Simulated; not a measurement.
Q: The mean radii <r> (bohr) of the occupied orbitals of an atom or ion are listed with their occupations. Method: Dirac Kohn-Sham, relativistic LDA (MacDonald-Vosko exchange, VWN5 correlation), spin-unpolarised, spherical densities, finite nucleus; Fermi nuclear charge, rms radius of each element as measured or else 0.836 A^(1/3) + 0.57 fm; computed with a radial shooting solver on a logarithmic mesh with Libxc functionals.

orbital  occ.      <r>
1s1/2       2  0.01536
2s1/2       2  0.06345
2p1/2       2  0.05183
2p3/2       4  0.06087
3s1/2       2   0.1572
3p1/2       2   0.1471
3p3/2       4   0.1612
3d3/2       2   0.1377

Name the element and its charge. Open shells, if any, fill j = l - 1/2 first.

A: Z = 85, astatine, charge +65: At65+ in [Ar] 3d2. The 1s radius gives Z: for a bare nucleus <r> = (2 gamma + 1)/(2Z) with gamma = sqrt(1 - (Z/c)^2), 0.01511 bohr for Z = 85, and screening makes it slightly larger (0.01536 here). The occupations add up to 20, and the charge is Z minus that.

Timing: the run behind this took 0.04 s (wall time) on one thread (processor not recorded).
